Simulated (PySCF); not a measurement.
# Correlation energy of Co (cobalt, neutral)

[Ar] 3d8 4s1, high-spin 4F determinant (an excited configuration). All numbers are calculated (PySCF 2.14, scalar relativity by spin-free X2C-1e, in ANO-R2). Frozen: [Ar]; 9 electrons correlated.

```csv
level,correlation energy (mhartree)
CCSD,-299.75
(T),-13.98
CCSD(T),-313.73
```

Diagnostics: T1 = 0.026, D1 = 0.0712, largest double amplitude 0.030.

Cost of the coupled-cluster step: 11 s of wall time on 1 thread of Neoverse-N1 (shared host), for 9 correlated electrons.
